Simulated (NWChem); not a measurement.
# GaH$_{3}$OCl$_{2}$; SMILES of its parts O.[Cl][GaH][Cl]

```xyz
7

Ga     0.1936     0.0001     0.5754
H      0.3991     0.0013     2.1168
Cl    -0.4133     1.8401    -0.4711
Cl    -0.4216    -1.8388    -0.4680
O      2.1295    -0.0048    -0.3150
H      2.1306    -0.7865    -0.9006
H      2.1347     0.7775    -0.8999
```
Atoms are numbered in this order, from 1.

Computed with NWChem. Pople sets run with spherical d functions. Structure relaxed at the B3LYP/6-31G* (spherical d) level. B3LYP is NWChem's, with the RPA form of VWN correlation. Field at 589 nm.

```
level              isotropic polarisability (bohr³)  anisotropy (bohr³)  relative time
-----------------  --------------------------------  ------------------  -------------
B3LYP/6-31G*                                   51.7                18.4              2
B3LYP/def2-SVP                                 49.5                14.2              1
B3LYP/def2-SVPD                                68.6                15.2              3
B3LYP/aug-cc-pVDZ                              68.1                15.7             20
```

The last column is a rough cost ratio, cheapest run = 1.
